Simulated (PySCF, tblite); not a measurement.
Isomers of C6H14OSSi. Method: GFN2-xTB as coded in tblite; computed harmonic values from a numerical Hessian at the method's own geometry, unscaled. Against measured fundamentals such values can be off by several per cent, at times by over 20. Modes of hydrogen on silicon and sulfur can be 10 to 20 % off. One conformer each.

Electronic energies: PBE0/pcSseg-1 single points on the GFN2-xTB geometries (PySCF, gas phase).

```csv
SMILES,"electronic energy, lowest = 0 (kJ/mol)"
CCS[C@@H]1CC[Si@@H](O)C1,14.8
CC(C)(C)[C@@H]1CO[SiH2]S1,0.0
CO[C@@H]1[C@@H](C)[Si@H]1CSC,313.7
CC(C)/C([SiH3])=C/[S@](C)=O,369.4
CCO[C@@H]1CC[Si@@H](S)C1,58.3
CO[Si@@H](S)CC1CCC1,59.1
```

How do GFN2-xTB zero-point energies change the relative energies?

```json
{"SMILES": "CC(C)(C)[C@@H]1CO[SiH2]S1", "ZPE (kJ/mol)": "496.9", "of it from modes above 1550 cm⁻¹": "244.5", "electronic (kJ/mol)": "0.0", "with ZPE, lowest = 0 (kJ/mol)": "0.0", "lowest mode (cm⁻¹)": "57", "rings": "1"}
{"SMILES": "CCS[C@@H]1CC[Si@@H](O)C1", "ZPE (kJ/mol)": "495.9", "of it from modes above 1550 cm⁻¹": "250.6", "electronic (kJ/mol)": "14.8", "with ZPE, lowest = 0 (kJ/mol)": "13.8", "lowest mode (cm⁻¹)": "39", "rings": "1"}
{"SMILES": "CCO[C@@H]1CC[Si@@H](S)C1", "ZPE (kJ/mol)": "491.6", "of it from modes above 1550 cm⁻¹": "242.2", "electronic (kJ/mol)": "58.3", "with ZPE, lowest = 0 (kJ/mol)": "53.0", "lowest mode (cm⁻¹)": "35", "rings": "1"}
{"SMILES": "CO[Si@@H](S)CC1CCC1", "ZPE (kJ/mol)": "491.1", "of it from modes above 1550 cm⁻¹": "242.8", "electronic (kJ/mol)": "59.1", "with ZPE, lowest = 0 (kJ/mol)": "53.3", "lowest mode (cm⁻¹)": "29", "rings": "1"}
{"SMILES": "CO[C@@H]1[C@@H](C)[Si@H]1CSC", "ZPE (kJ/mol)": "485.9", "of it from modes above 1550 cm⁻¹": "246.5", "electronic (kJ/mol)": "313.7", "with ZPE, lowest = 0 (kJ/mol)": "302.7", "lowest mode (cm⁻¹)": "22", "rings": "1"}
{"SMILES": "CC(C)/C([SiH3])=C/[S@](C)=O", "ZPE (kJ/mol)": "476.3", "of it from modes above 1550 cm⁻¹": "249.0", "electronic (kJ/mol)": "369.4", "with ZPE, lowest = 0 (kJ/mol)": "348.7", "lowest mode (cm⁻¹)": "51", "rings": "0"}
```

The zero-point energies span 20.6 kJ/mol, from `CC(C)/C([SiH3])=C/[S@](C)=O` to `CC(C)(C)[C@@H]1CO[SiH2]S1`. The order is unchanged.

And how do the electronic energies of GFN2-xTB itself compare?

`CC(C)(C)[C@@H]1CO[SiH2]S1` 0.0; `CCS[C@@H]1CC[Si@@H](O)C1` 140.1; `CCO[C@@H]1CC[Si@@H](S)C1` 191.7; `CO[Si@@H](S)CC1CCC1` 104.3; `CO[C@@H]1[C@@H](C)[Si@H]1CSC` 463.1; `CC(C)/C([SiH3])=C/[S@](C)=O` 363.2 kJ/mol, lowest = 0. Against the energies above, taken from the same isomer `CC(C)(C)[C@@H]1CO[SiH2]S1`, the largest difference is 149.4 kJ/mol.

What do entropy and thermal enthalpy add at 298.15 K and 1 bar (rigid rotor, harmonic oscillator, one conformer each)?

```
                     SMILES  point group  symmetry number  S (J/(mol K))  H − H(0) (kJ/mol)  ZPE + H − H(0) − TS (kJ/mol)
  CC(C)(C)[C@@H]1CO[SiH2]S1           C1                1          432.6              32.57                         400.5
   CCS[C@@H]1CC[Si@@H](O)C1           C1                1          453.0              33.85                         394.7
   CCO[C@@H]1CC[Si@@H](S)C1           C1                1          459.1              33.97                         388.7
        CO[Si@@H](S)CC1CCC1           C1                1          481.2              35.81                         383.4
CC(C)/C([SiH3])=C/[S@](C)=O           C1                1          462.0              36.31                         374.8
```

Not tabulated: `CO[C@@H]1[C@@H](C)[Si@H]1CSC` (lowest mode only 22 cm⁻¹).

Wall times with 23 atoms in the input: PBE0/pcSseg-1 NMR shielding in PySCF (6 runs), 1.8 to 3.2 min each. They ran on one thread of Arm Neoverse N1 or Intel Xeon at 2.5 GHz. The times give a sense of scale. The hosts were shared, so the times are rough.
